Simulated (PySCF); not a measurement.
C6H6O. Atoms are numbered in the order given.

```xyz
13

C      2.7910     0.9826    -0.3258
C      1.9675     0.1309    -0.0797
C      0.9691    -0.8992     0.2180
C     -0.4344    -0.3897     0.2161
C     -1.4829    -0.2646     1.0504
C     -2.2202     0.3452    -0.1191
O     -1.0061     0.1477    -0.9217
H      3.5188     1.7400    -0.5468
H      1.0513    -1.7110    -0.5282
H      1.1694    -1.3495     1.2039
H     -1.7025    -0.4860     2.0904
H     -3.0607    -0.2237    -0.5478
H     -2.4689     1.4168    -0.0581
```
Charge 0, spin multiplicity 1.

Geometry: B3LYP-D3(BJ)/def2-SVP. This is a generated structure with no PubChem entry under its InChIKey; it may be hypothetical. Other conformers were not sampled.

Computed with PySCF with B3LYP/pcSseg-1.

GIAO shieldings, no solvent; atoms listed in one row are averaged. δ = σ(ref) − σ: ¹³C against TMS (σ = 181.3 ppm); ¹⁷O against H2O (σ = 333.8 ppm); ¹H against TMS (σ = 31.68 ppm), references at their B3LYP-D3(BJ)/def2-TZVP geometries, non-relativistic.

```
nucleus     atoms  count  δ (ppm)
-------  --------  -----  -------
¹³C            C4      1    175.2
¹³C            C5      1    109.0
¹³C            C6      1     82.6
¹³C            C2      1     81.4
¹³C            C1      1     75.0
¹³C            C3      1     25.3
¹⁷O            O7      1    188.2
¹H            H11      1     5.85
¹H       H12, H13      2     5.34
¹H             H9      1     3.49
¹H            H10      1     3.18
¹H             H8      1     2.06
```
